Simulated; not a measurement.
An input meant for Cu(NCMe)H (C₂H₄CuN) (charge 0, singlet).

```yaml
crystal:
  periodic: [false, false, false]
  atoms:
    - {symbol: Cu, position_ang: [-0.009884, 0.009517, -2.821896]}
    - {symbol: N, position_ang: [-0.010345, -0.000588, -0.930330]}
    - {symbol: C, position_ang: [-0.003327, -0.002860, 0.226275]}
    - {symbol: C, position_ang: [0.005704, -0.005766, 1.680324]}
    - {symbol: H, position_ang: [0.269755, 0.993900, 2.057686]}
    - {symbol: H, position_ang: [0.743625, -0.733295, 2.051312]}
    - {symbol: H, position_ang: [-0.989090, -0.280108, 2.063156]}
    - {symbol: H, position_ang: [-0.006438, 0.019191, -4.326516]}
basis:
  gaussian: {orbitals: def2-mTZVPP}
magnetization: {spin_polarized: true, initial_magnetization: 6}
hamiltonian: {xc: {name: revPBE}, dispersion: d3bj}
scf: {omitted_lower_state_checks: [starts]}
output: {forces: true}
```

```sh
$ dft run in.yaml --threads 4 --pin off --events-out ev --progress --plain --max-ram 3916MiB
```

Shortened log:

```
Functional definition: revPBE
1133 factors; their error is unknown
mean field evaluation 1: about -48169.7822 eV, gradient 1.4e2 eV
mean field evaluation 2: about -47018.8713 eV, gradient 4.6e2 eV
mean field evaluation 4: about -48090.0096 eV, gradient 1.5e2 eV
mean field evaluation 8: about -48247.9454 eV, gradient 7.3e0 eV
mean field evaluation 16: about -48250.3450 eV, gradient 2.3e-2 eV
mean field -48250.34498182 eV, -1773.1674728233 hartree, gradient 9.5e-6 eV, S^2 12.011437; 0 other end points of the search recorded, 0 dependent functions left out
reference -48250.34504681 eV, -1773.1674752117 hartree; 29, 23 occupied and 86, 92 virtual orbitals, 1133 factors
Total energy: -48250.66807837 eV, -1773.1793464027 hartree
Atom 0 at    -0.009884     0.009517    -2.821896 Å, force    -0.025712    -0.026804     2.540062 eV/Å
Atom 1 at    -0.010345    -0.000588    -0.930330 Å, force    -0.135083     0.054372   -24.430807 eV/Å
Atom 2 at    -0.003327    -0.002860     0.226275 Å, force     0.146636    -0.053411    25.529965 eV/Å
Atom 3 at     0.005704    -0.005766     1.680324 Å, force    -0.012320     0.005451    -2.374686 eV/Å
Atom 4 at     0.269755     0.993900     2.057686 Å, force     0.111566     0.410791     0.593532 eV/Å
Atom 5 at     0.743625    -0.733295     2.051312 Å, force     0.306853    -0.300554     0.590887 eV/Å
Atom 6 at    -0.989090    -0.280108     2.063156 Å, force    -0.407762    -0.114054     0.594743 eV/Å
Atom 7 at    -0.006438     0.019191    -4.326516 Å, force     0.015822     0.024209    -3.043694 eV/Å
Dipole moment:     0.005443     0.000806     0.386311 e Å
Checks for a lower state left out: starts
```

Problem. What is wrong with this run?

Solution. The spin is set far too high (6 unpaired electrons typed, 0 in the singlet as meant). The calculation finished and met its thresholds. The result belongs to that input, not to the species as meant.

The calculation behind this (8 atoms in its input) took 2.4 s (wall time) on 4 threads of Arm Neoverse V2. The host was shared, so the time is rough. The program was a development build.
